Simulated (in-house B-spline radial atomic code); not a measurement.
# Binding energies in Db⁹¹⁺

NIST's tabulated ground configuration is [Ne] 3s2 3p2; each binding energy is the energy of the ion with one electron taken from that subshell, relaxed, less that of the parent. Level of theory: Dirac-Hartree-Fock, average of configuration, Fermi nucleus of rms radius 5.95995 fm; calculated with a radial B-spline atomic code at the basis-set limit. Energies include first-order Breit, QED and recoil terms.

```tsv
subshell	X-ray name	binding energy (eV)	-ε (eV)	relaxation (eV)
1s	K	170579	171786.9	40.7
2s	L1	41237.1	41419.3	7.0
3s	M1	16490.7	16536.9	0.7
3p	M2,3	14790.1	14820.1	0.6
```

Relaxation = -ε minus the binding energy without Breit, QED and recoil terms.

Q: What does it cost to remove two 1s electrons?

A: 343980 eV, which is 2825 eV more than the two single binding energies together.

Cost: 11 timed runs behind this took 0.23 to 0.48 s of wall time each (median 0.24 s), on one thread (processor not recorded).
